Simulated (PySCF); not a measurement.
All values below come from M06-2X/def2-TZVP // B3LYP-D3(BJ)/def2-SVP (PySCF 2.14.0). All species are isolated molecules in the gas phase. One relaxed conformer stands for a flexible species; it need not be the lowest. Excitations are Tamm–Dancoff values on a coarser integration grid. The basis has no diffuse functions, so Rydberg states are missing or too high.

Reference species: [B(CH3)3(H2O)] (neutral, multiplicity 1).

| Property | Result |
|---|---|
| T1 excitation (TDA) | 6.92 eV |
| S1–T1 gap (TDA) | 0.08 eV |
| HOMO–LUMO gap | 9.65 eV |
| S1 excitation (TDA) | 7.00 eV |

Changed species: [B(CH3)3(CH3OH)] (adduct with CH3OH; the reference has adduct with H2O).

What does the change do to the T1 excitation (TDA), S1–T1 gap (TDA), HOMO–LUMO gap and S1 excitation (TDA)?

the T1 excitation (TDA) goes up by 0.20 eV, to 7.12 eV; the S1–T1 gap (TDA) goes up by 0.02 eV, to 0.10 eV; the HOMO–LUMO gap goes up by 0.18 eV, to 9.83 eV; the S1 excitation (TDA) rises by 0.22 eV, to 7.22 eV.
